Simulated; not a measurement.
Values are calculated unless marked as measured or tabulated.
Correlation energies from several functionals, in hartree. Species: Ac+ [Rn] 7s2; B3+ [He]; Al6+ [He] 2s2 2p3; Mc [Rn] 5f14 6d10 7s2 7p3; As [Ar] 3d10 4s2 4p3. Code: a radial shooting solver on a logarithmic mesh with Libxc functionals. Model: non-relativistic Kohn-Sham, exchange-only PBE, spin-polarised, spherical densities, point nucleus. Every spin shell is full or empty, so the densities are truly spherical. Functionals are evaluated on that one density, not self-consistently.

PW92: Ac+ -9.2502; B3+ -0.16248; Al6+ -0.56676; Mc -12.514; As -2.9249
VWN5: Ac+ -9.2864; B3+ -0.16336; Al6+ -0.56990; Mc -12.562; As -2.9389
PBEsol: Ac+ -6.1096; B3+ -0.059358; Al6+ -0.25361; Mc -8.4569; As -1.7823
LYP: Ac+ -4.7841; B3+ -0.049945; Al6+ -0.24447; Mc -6.3883; As -1.5555
P86: Ac+ -6.1477; B3+ -0.052605; Al6+ -0.24526; Mc -8.5126; As -1.7704
AM05: Ac+ -8.7277; B3+ -0.14160; Al6+ -0.50749; Mc -11.882; As -2.6998
OP (B88): Ac+ -4.6887; B3+ -0.069141; Al6+ -0.24850; Mc -6.3034; As -1.4948
revTPSS: Ac+ -5.5061; B3+ -0.049692; Al6+ -0.21991; Mc -7.6595; As -1.5834
SCAN: Ac+ -5.5083; B3+ -0.042294; Al6+ -0.21190; Mc -7.6662; As -1.5678
r2SCAN: Ac+ -5.5288; B3+ -0.042294; Al6+ -0.21362; Mc -7.6682; As -1.5790
B95: Ac+ -6.8181; B3+ -0.060186; Al6+ -0.26254; Mc -9.5368; As -1.8569
Tao-Mo: Ac+ -5.3432; B3+ -0.032151; Al6+ -0.18160; Mc -7.4813; As -1.4836

Cost: 5 timed runs behind this needed 0.07 to 0.4 s of wall time each (median 0.19 s), on one thread (processor not recorded).
